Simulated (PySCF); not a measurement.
A GIAO shielding run with PySCF (density fitting, non-relativistic, gas phase) on SMILES CC[Si@@H]1C[C@@H](F)C[C@@H]1[SiH3], C₆H₁₅FSi₂:

```
$ OMP_NUM_THREADS=1 python probes_run.py task.json out

{"job": {"kind": "nmr", "xc": "PBE0", "basis": "pcSseg-1"}, "charge": 0, "multiplicity": 1}
C      2.774801     0.960778    -0.644273
C      1.842486    -0.206011    -0.939992
Si     0.665175    -0.575957     0.506307
C     -0.384771    -2.132270     0.157315
C     -1.779891    -1.729667     0.605442
F     -1.851566    -1.830254     1.987835
C     -2.029010    -0.279602     0.209234
C     -0.852212     0.580180     0.691138
Si    -0.852637     2.291703    -0.132779
H      3.374507     0.752783     0.238351
H      2.204643     1.868138    -0.461227
H      3.449255     1.143013    -1.479206
H      1.277420     0.010208    -1.848070
H      2.442872    -1.091991    -1.151463
H      1.417803    -0.705440     1.763779
H     -0.414492    -2.385888    -0.900944
H     -0.069654    -3.020073     0.699494
H     -2.563379    -2.401075     0.228576
H     -2.973230     0.068831     0.632154
H     -2.113858    -0.245428    -0.878581
H     -0.987275     0.739176     1.765218
H     -0.544325     2.159978    -1.560316
H     -2.181220     2.899102    -0.002607
H      0.136824     3.149531     0.522171
```

Hardware: 1 thread of an Arm Neoverse N1, shared host. The job also computes population analyses, field gradients, ring-centre shieldings.

Q: How large is the calculation?

A: 88 electrons, 242 basis functions and 1299 auxiliary functions.

Q: How long does it take, and how much memory does it need?

A: 100 s of wall time, with 12 SCF cycles and 4 response iterations; peak memory 1.1 GiB. Times on a shared host scatter by some tens of per cent.
